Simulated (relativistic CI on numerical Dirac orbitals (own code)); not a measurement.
## Electric-dipole transitions in Fm XXXIII

Computed by Dirac-Coulomb-Breit CI, orbitals from a KLI potential per configuration, model QED, unscaled Slater integrals (own radial code, finite nucleus).

Configurations in the expansion (outside the closed core [Kr] 4d10 4f14): 5s2.5p6, 5s2.5p5.5d, 5s.5p6.5d, 5s2.5p5.5f, 5s2.5p5.5g, 5s.5p6.5f, 5s2.5p5.6s, 5s.5p6.5g, 5p6.5d2, 5p5.5d3, 5p5.5d2.5f, 5p5.5d2.5g, 5p5.5d2.6s. Double excitations out of closed p, d and f shells are left out; levels of such configurations are missing from the list, as are those of other unlisted configurations, and high levels can miss mixing partners.

| λ vac (Å) | Lower | Upper | A (s⁻¹) | log gf | S velocity/length |
| --- | --- | --- | --- | --- | --- |
| 48.176 | 5s2.5p6 1S_0 [1] | 5s2.5p5.5d 1P°_1 [11] | 3.65e+12 | 0.58 | 0.78 |
| 48.387 | 5p6.5d2 1G_4 [59] | 5p5.5d3 1G°_4 [147] | 3.71e+12 | 1.07 | 0.84 |
| 57.282 | 5s2.5p5.5d 1D°_2 [7] | 5s.5p6.5d 1D_2 [27] | 9.08e+11 | 0.35 | 0.86 |
| 57.570 | 5s2.5p5.5d 3P°_1 [3] | 5s.5p6.5d 3D_1 [22] | 1.32e+12 | 0.29 | 0.82 |
| 57.831 | 5s2.5p5.5d 3F°_3 [4] | 5s.5p6.5d 3D_2 [23] | 1.35e+12 | 0.53 | 0.95 |
| 58.112 | 5s2.5p5.5g 3H°_6 [34] | 5s.5p6.5g 3G_5 [53] | 1.28e+12 | 0.85 | 0.80 |
| 58.152 | 5s2.5p5.5d 3F°_4 [6] | 5s.5p6.5d 3D_3 [26] | 1.22e+12 | 0.64 | 0.99 |
| 58.156 | 5s2.5p5.5f 3G_5 [18] | 5s.5p6.5f 3F°_4 [44] | 1.23e+12 | 0.75 | 0.88 |
| 58.207 | 5s2.5p5.5f 3G_4 [16] | 5s.5p6.5f 3F°_3 [42] | 1.25e+12 | 0.65 | 0.89 |
| 59.776 | 5s2.5p5.5d 3D°_3 [8] | 5s.5p6.5d 3D_3 [26] | 6.61e+11 | 0.39 | 0.88 |
| 66.951 | 5s2.5p5.5d 3F°_2 [10] | 5s2.5p5.5f 3G_3 [28] | 1.04e+12 | 0.69 | 0.96 |
| 67.213 | 5s2.5p5.5d 3D°_2 [5] | 5s2.5p5.5f 3F_3 [17] | 7.69e+11 | 0.56 | 0.94 |
| 67.469 | 5s2.5p5.5d 3F°_3 [4] | 5s2.5p5.5f 3G_4 [16] | 1.02e+12 | 0.80 | 0.99 |
| 67.626 | 5s.5p6.5d 3D_1 [22] | 5s.5p6.5f 3F°_2 [43] | 1.38e+12 | 0.67 | 0.91 |
| 67.983 | 5s.5p6.5d 3D_2 [23] | 5s.5p6.5f 3F°_3 [42] | 1.13e+12 | 0.74 | 0.92 |
| 70.355 | 5s2.5p5.5d 1P°_1 [11] | 5s2.5p5.5f 3F_2 [29] | 8.69e+11 | 0.51 | 0.98 |
| 72.804 | 5s2.5p5.5d 3P°_2 [12] | 5s2.5p5.5f 3D_3 [30] | 9.87e+11 | 0.74 | 0.85 |
| 73.258 | 5s2.5p5.5d 3F°_4 [6] | 5s2.5p5.5f 3G_5 [18] | 8.86e+11 | 0.89 | 0.99 |
| 73.265 | 5s.5p6.5d 3D_3 [26] | 5s.5p6.5f 3F°_4 [44] | 9.43e+11 | 0.83 | 0.91 |
| 73.475 | 5s2.5p5.5d 3F°_3 [13] | 5s2.5p5.5f 3G_4 [31] | 8.85e+11 | 0.81 | 0.96 |
| 73.480 | 5s2.5p5.5d 1D°_2 [7] | 5s2.5p5.5f 1F_3 [19] | 6.54e+11 | 0.57 | 0.90 |
| 73.664 | 5s2.5p5.5d 3D°_3 [8] | 5s2.5p5.5f 3F_4 [20] | 8.09e+11 | 0.77 | 0.94 |
| 73.952 | 5s.5p6.5d 1D_2 [27] | 5s.5p6.5f 1F°_3 [45] | 9.90e+11 | 0.75 | 0.91 |
| 75.512 | 5s2.5p6 1S_0 [1] | 5s2.5p5.5d 1P°_1 [9] | 1.24e+12 | 0.50 | 0.68 |
| 79.286 | 5s2.5p5.5f 3G_3 [28] | 5s2.5p5.5g 3H°_4 [46] | 7.12e+11 | 0.78 | 1.03 |
| 79.680 | 5s2.5p5.5f 3G_4 [16] | 5s2.5p5.5g 3H°_5 [35] | 7.02e+11 | 0.87 | 1.05 |
| 81.769 | 5s2.5p5.5f 3G_5 [18] | 5s2.5p5.5g 3H°_6 [34] | 6.80e+11 | 0.95 | 1.06 |
| 81.787 | 5s2.5p5.5f 3D_3 [30] | 5s2.5p5.5g 3F°_4 [48] | 7.71e+11 | 0.84 | 0.93 |
| 81.869 | 5s2.5p5.5f 3G_4 [31] | 5s2.5p5.5g 3H°_5 [47] | 6.82e+11 | 0.88 | 1.02 |
| 81.991 | 5s2.5p5.5f 3F_4 [20] | 5s2.5p5.5g 3G°_5 [40] | 6.49e+11 | 0.86 | 1.00 |

Terms are leading LS components. Brackets give the number of a level in order of energy, since labels repeat. The list gives strong lines, with weight on those to low levels, among the lowest 200 of 1252 levels, so that lines to higher ones, which can be the strongest, are missing. Levels whose partners in the same complex of configurations lie outside the list can be far off, and so can their lines. Rates are taken at the computed energies, electric ones in the length gauge. A velocity-to-length ratio far from 1 marks an uncertain rate.

At this charge energies of transitions that change n are usually good to better than 1 %, and those within a shell (Δn = 0) to a few per cent.

LS names give the leading component of a level, which can be under half, so a name can repeat, a term be missing and a line seem to break the LS rules.

Time and hardware: the calculation behind this needed 2.2 s of wall time on one thread of Arm Neoverse N1. The host was shared, so the time is rough.
